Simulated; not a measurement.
Calculated with an electronic-structure code (gas phase, PBE0-D4/def2-TZVP geometries, no zero-point term in ΔE). CBS: MP2 limit from def2 TZ/QZ plus the TZ coupled-cluster correction, frozen cores. Functionals use def2-TZVPP. B3LYP here is the variant with VWN-RPA as its local correlation; programs differ in this. For Ti outer-core shells are correlated without core-valence functions, which leaves a few kJ/mol of doubt a bond. Scalar relativity is left out up to krypton. One conformer a species, not always the lowest.

Reaction (substitution at a C–C bond): `CC1CCCS1` + `[SH][Ti]([Cl])([Cl])[Cl]` → `C[S][Ti]([Cl])([Cl])[Cl]` + `C1CCSC1`

| species | B3LYP-D4 energy (Eh) |
| --- | --- |
| `CC1CCCS1` | -594.88302 |
| `[SH][Ti]([Cl])([Cl])[Cl]` | -2629.26224 |
| `C[S][Ti]([Cl])([Cl])[Cl]` | -2668.59500 |
| `C1CCSC1` | -555.54682 |

Work out ΔE.

ΔE = (-2668.59500) + (-555.54682) − (-594.88302) − (-2629.26224) = 0.00344 Eh = +9.0 kJ/mol. CCSD(T)/CBS gives +11.3 kJ/mol.

Largest T1 diagnostic among the species: 0.026, so the coupled-cluster value is less sure than usual.

From BLYP to BHLYP (50 % exact exchange), in def2-TZVPP and without D4, ΔE moves by +6.2 kJ/mol. At CCSD(T), def2-SVP lies +9.6 kJ/mol from the extrapolated value and def2-TZVPP +2.9 kJ/mol.

Wall times of runs on species here: CCSD(T)/def2-TZVPP single point (4 runs), 6 s to 5.7 min each. They ran on 2 to 8 threads of AMD EPYC 7R13 or Arm Neoverse V2 (where recorded), plus one NVIDIA H100 GPU for one of the runs. Some shared hosts and GPUs; development build.
